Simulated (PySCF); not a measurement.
# Correlation energy of Ni (nickel, neutral)

[Ar] 3d9 4s1, high-spin 3D determinant (an excited configuration). Computed with PySCF 2.14 in def2-TZVPPD (6s6p4d2f1g, 67 functions), with the non-relativistic Hamiltonian (point nucleus). Frozen: [Ne]; 18 electrons correlated.

| level | correlation energy (mhartree) |
| --- | --- |
| CCSD | -674.23 |
| (T) | -19.75 |
| CCSD(T) | -693.98 |

Diagnostics: T1 = 0.020, D1 = 0.0640, largest double amplitude 0.023.

Task: Is a single reference adequate?

Result: Yes: T1 lies below 0.03 and no double amplitude reaches 0.07.

This basis was not built for core-valence correlation, so the inner-shell part is incomplete.
